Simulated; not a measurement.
One elementary step

Start structure (CH7AsZn, closed shell), relaxed at PBE0-D4/def2-TZVP:

Zn1  (0.721, -1.216, 0.125)
H2  (1.776, -1.153, 1.265)
C3  (-0.514, -1.556, -1.344)
H4  (1.310, 2.512, 0.978)
As5  (0.056, 1.663, 0.917)
H6  (-0.342, -0.852, -2.163)
H7  (-1.549, -1.430, -1.015)
H8  (-0.408, -2.568, -1.742)
H9  (-0.848, 2.834, 0.573)
H10  (-0.201, 1.765, 2.407)
(Å)

The step: CH₄Zn ([CH3][ZnH]) + AsH₃ → CH₅AsZn ([CH3][Zn][AsH2]) + H₂; bonds formed: Zn1–As5, H2–H4; bonds broken: Zn1–H2, H4–As5. Computed with an electronic-structure code (basis: def2-TZVPP and def2-QZVPP); correlated methods freeze the cores. The 3s and 3p shells of Cu and Zn are frozen; filled d shells are correlated. The def2 sets are not built for correlating such inner shells, so the correlated values are less sure here. Extrapolation: Hartree–Fock as exp(−7.88 √X), correlation as X^−2.97. Energies below are by CCSD(T) at an estimated basis limit (MP2 extrapolated from triple and quadruple zeta, plus CCSD(T) − MP2 in triple zeta).

**Question.** What are the electronic barrier and the energy of the step, from the start structure to the end structure? (To be estimated.)

**Answer.** The calculation gives: Barrier 36.58 kcal/mol; step energy -11.64 kcal/mol (downhill); reverse barrier, their difference, 48.22 kcal/mol. Barrier and step energy count from the start structure, the reverse barrier from the end structure.

The saddle point: One imaginary mode of 1284i cm⁻¹.
```tsv
pair	start (Å)	saddle (Å)	end (Å)
Zn1–As5	3.06	2.60	2.39
H2–H4	3.71	1.12	0.75
Zn1–H2	1.55	1.78	3.09
H4–As5	1.52	1.70	3.66
```

Zero-point energy (harmonic, PBE0-D4): ZPE is 40.35 kcal/mol at the start and 38.70 kcal/mol at the saddle, so the barrier goes from 36.58 to 34.93 kcal/mol.

The T1 diagnostic stays at or below 0.014.

Labels in which every atom is bracketed show which atoms are joined, not bond orders.

For scale, one of the runs: CCSD(T)/def2-TZVPP, 241 basis functions, launched by `dft run in.yaml --threads 8 --pin off --events-out ev --progress --plain --max-ram 19148MiB`. Hardware: 8 CPU threads of an Arm Neoverse V1, shared host. Wall time 110 s; peak host memory 4.6 GiB.
